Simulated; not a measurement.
Values are calculated unless marked as measured or tabulated.
No53+, configuration [Kr] 4d10 4f3.

Code: a radial shooting solver on a logarithmic mesh with Libxc functionals. Model: scalar-relativistic Kohn-Sham, PBE, spin-polarised, spherical densities, point nucleus; open shells are filled with parallel spins first (spin-orbit coupling, left out, can overturn this in heavy ions).

Energy parts (eV):
total: -942435.24
kinetic: 1185357.95
electron-nucleus: -2316003.89
Hartree: 200773.74
exchange-correlation: -12563.04

Orbitals (lengths in bohr, moments of r in powers of bohr; <r^-3> diverges for s and p1/2; r(max) is where P^2 peaks):
orbital  occ.  eigenvalue (eV)  <r^-3>    r(max)      <r>
1s up       1        -153101.8       -  0.006595  0.01157
1s down     1        -153101.8       -  0.006595  0.01157
2s up       1        -31935.19       -   0.04071  0.04856
2s down     1        -31934.98       -   0.04071  0.04856
2p up       3        -25873.45   74870   0.03612  0.04691
2p down     3        -25873.21   74880   0.03612  0.04691
3s up       1        -10215.80       -    0.1161   0.1252
3s down     1        -10209.77       -    0.1160   0.1251
3p up       3        -8565.461   19230    0.1217   0.1318
3p down     3        -8558.704   19260    0.1217   0.1318
3d up       5        -7392.314    1915    0.1000   0.1205
3d down     5        -7387.048    1918   0.09995   0.1204
4s up       1        -4415.851       -    0.2512   0.2576
4s down     1        -4407.323       -    0.2512   0.2578
4p up       3        -3839.221    6167    0.2709   0.2772
4p down     3        -3831.647    6148    0.2710   0.2775
4d up       5        -3378.266   600.5    0.2686   0.2786
4d down     5        -3370.651   598.2    0.2687   0.2789
4f up       3        -2970.646   149.0    0.2211   0.2567
4f down     0        -2961.137   148.8    0.2214   0.2571

The highest occupied level is 4f up at -2970.6 eV. Spin moment in Bohr magnetons: 3.

Cost: the calculation behind this took 0.21 s of wall time on one thread (processor not recorded).
